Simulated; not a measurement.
Results of a calculation; reference values are marked as such.
All-electron atom: Cm in [Rn] 5f7 6d1 7s2. Code: a radial shooting solver on a logarithmic mesh with Libxc functionals. Model: Dirac Kohn-Sham, PBE, spin-unpolarised, spherical densities, point nucleus; open shells fill j = l - 1/2 first.

Radial electron density D(r) = 4 pi r^2 rho(r):

r (bohr)   D(r) (e/bohr)
0.0008483          24.10
0.0009955          29.42
0.001168           35.74
0.001371           43.16
0.001609           51.77
0.001888           61.60
0.002216           72.62
0.0026             84.68
0.003051           97.50
0.003581           110.6
0.004202           123.3
0.004931           134.9
0.005787           144.2
0.006791           150.5
0.007969           152.9
0.009352           151.3
0.01097            146.4
0.01288            139.8
0.01511            134.4
0.01774            133.2
0.02081            138.5
0.02442            150.9
0.02866            167.3
0.03363            181.8
0.03947            187.9
0.04632            181.9
0.05436            167.4
0.06379            154.5
0.07485            153.9
0.08784            167.2
0.1031             182.0
0.121              180.8
0.142              157.8
0.1666             128.6
0.1955             116.3
0.2294             125.5
0.2692             135.4
0.3159             124.1
0.3708             93.17
0.4351             63.28
0.5106             48.70
0.5992             45.18
0.7031             41.45
0.8251             33.57
0.9683             24.90
1.136              18.46
1.333              14.01
1.565              10.25
1.836              6.847
2.155              4.182
2.529              2.498
2.968              1.596
3.483              1.105
4.087             0.7579
4.796             0.4656
5.628             0.2418
6.605             0.1038
7.751            0.03604
9.096           0.009815
10.67           0.002045
12.53          0.0003239

D(r) has 4 maxima, at r = 0.00810, 0.0395, 0.111, 0.271 bohr, and minima at 0.0170, 0.0697, 0.195 bohr, inside which lie 2.10, 10.85, 30.23 electrons.

Timing: the run behind this took 0.43 s on one thread (processor not recorded).
